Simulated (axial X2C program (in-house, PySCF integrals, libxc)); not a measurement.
## Spin–orbit effects down a group: molecules with Ti, HF

All values come from calculations with an in-house all-electron X2C program for linear molecules (integrals from PySCF), spin-free (one-electron X2C) or two-component (2c: spin–orbit coupling with atomic mean-field Coulomb and Gaunt terms, which also bring small scalar terms), in Dyall basis sets with cores contracted in-house; open shells are unrestricted.

Basis sets: At dyall-cv3z, Br dyall-cv3z, Cl dyall-av3z, F dyall-av3z, I dyall-cv3z, Ti dyall-cv3z.

```csv
molecule,spin-free state,Re (Å),ωe (cm⁻¹),De (eV),2c state,Re 2c (Å),ωe 2c (cm⁻¹),De 2c (eV)
TiF,"M_S = 3/2, Λ = 0",1.822,679.0,3.84,Ω = 3/2,1.822,678.9,n/a
TiCl,"M_S = 3/2, Λ = 3",2.362,377.8,3.65,Ω = 3/2,2.362,377.7,n/a
TiBr,"M_S = 3/2, Λ = 3",2.523,284.1,3.22,Ω = 3/2,2.523,284.0,n/a
TiI,"M_S = 3/2, Λ = 3",2.762,233.4,2.68,Ω = 3/2,2.763,232.8,n/a
TiAt,"M_S = 3/2, Λ = 3",2.849,210.0,2.37,Ω = 3/2,2.863,203.5,n/a
```

Q: Work out the shifts from the spin-free to the two-component result.

A: 

```csv
molecule,2c state,ΔRe (Å),Δωe (cm⁻¹),ΔDe (eV)
TiF,Ω = 3/2,0.000,-0.1,n/a
TiCl,Ω = 3/2,0.000,-0.1,n/a
TiBr,Ω = 3/2,0.000,-0.1,n/a
TiI,Ω = 3/2,0.001,-0.6,n/a
TiAt,Ω = 3/2,0.014,-6.5,n/a
```

Shifts of one unit in the last digit are rounding.

Each entry is the lowest single determinant of a limited PBE0 search at one distance. De goes to single-determinant-based atoms at the same level (for ions the charge split of lowest energy) and is withheld (n/a) where an atom does not fit its ground term or J level. Main or longest-lived isotopes. One determinant is a doubtful description, or other states lie close, for TiF, TiCl, TiBr, TiI, TiAt; these need not be ground states, and all values refer to the states named. With several unpaired electrons the Ω given is that of one determinant, not necessarily of the lowest component.

Cost: 10 timed runs behind this (inputs of 2 atoms) needed 2.4 to 14 s of wall time each (median 5.2 s), on one thread of Arm Neoverse V1 or Intel Xeon at 2.3 GHz. The hosts were shared with other jobs.
